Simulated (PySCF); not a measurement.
## C₆ coefficients of unlike pairs at PBE

Calculated with PySCF 2.14 from the dipole response of each species, C₆(A,B) = (3/π) ∫ α_A(iu) α_B(iu) du, in atomic units, from isotropic polarisabilities. For ions this is the dispersion term alone; charge-induced terms of lower order in 1/R come first.

| species | configuration | basis | relativity | α (bohr³) | C₆ (like pair) |
| --- | --- | --- | --- | --- | --- |
| Be+ | [He] 2s1 (2S) | x2c-QZVPPall with one added diffuse shell each of s, p type (8s5p2d1f) | spin-free X2C | 21.50 | 57.20 |
| Rn | [Rn] (1S) | aug-cc-pVTZ-PP with one added diffuse shell each of d, f type with ECP60MDF (6s5p5d3f) | core potential | 35.73 | 435.8 |
| Sr | [Kr] 5s2 (1S) | aug-cc-pwCVTZ-X2C with one added diffuse shell each of s, p, d, f type (11s10p8d4f) | spin-free X2C | 196.0 | 3152 |
| Te(2+) | [Kr] 4d10 5s2 5p2 (3P) | def2-TZVPPD with the def2 core potential (28 electrons) (7s6p4d2f) | core potential | 14.88 | 99.25 |

(1) Estimate C₆ for Te(2+) with Rn.

No spin-orbit coupling is included.

The other pairs:

```csv
pair,C₆
"Sr, Rn",955.8
"Te(2+), Be+",62.79
"Te(2+), Sr",423.5
"Rn, Be+",140.2
"Sr, Be+",417.1
```

Results:

(1) The integral gives 206.3. The combination rule 2 C_A C_B / (C_A α_B/α_A + C_B α_A/α_B) gives 206.0 and the geometric mean 208.0.
